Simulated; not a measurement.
Charge is removed step by step from the 6p3/2 level of the dubnium ion Db+, starting from [Hg] 5f14 6p(1/2: 2, 3/2: 4) 6d2 7s2. All-electron calculation, Dirac Kohn-Sham, PBEsol, spin-unpolarised, spherical densities, finite nucleus; open shells fill j = l - 1/2 first; Fermi nuclear charge, rms radius 5.96 fm (estimated from 0.836 A^(1/3) + 0.57 fm). Program: a radial shooting solver on a logarithmic mesh with Libxc functionals.

removed (e) = 0: E - E(0) (eV) 0.000; eigenvalue (eV) -40.315; E minus straight line (eV) 0.000
removed (e) = 0.25: E - E(0) (eV) 10.444; eigenvalue (eV) -43.250; E minus straight line (eV) -1.135
removed (e) = 0.5: E - E(0) (eV) 21.632; eigenvalue (eV) -46.266; E minus straight line (eV) -1.525
removed (e) = 0.75: E - E(0) (eV) 33.583; eigenvalue (eV) -49.354; E minus straight line (eV) -1.153
removed (e) = 1: E - E(0) (eV) 46.314; eigenvalue (eV) -52.506; E minus straight line (eV) 0.000

Removing the whole electron costs 46.314 eV by Delta-SCF, against 40.315 eV from minus the eigenvalue at the starting occupation. Slater's transition state (half an electron removed) gives 46.266 eV. Integrating minus the eigenvalue over the occupation (Janak's theorem) gives 46.314 eV. The mean slope of the eigenvalue, de/dn, is 12.2 eV per electron.

Timing: 5 timed runs behind this took 0.21 to 0.22 s of wall time each (median 0.22 s), on one thread (processor not recorded).
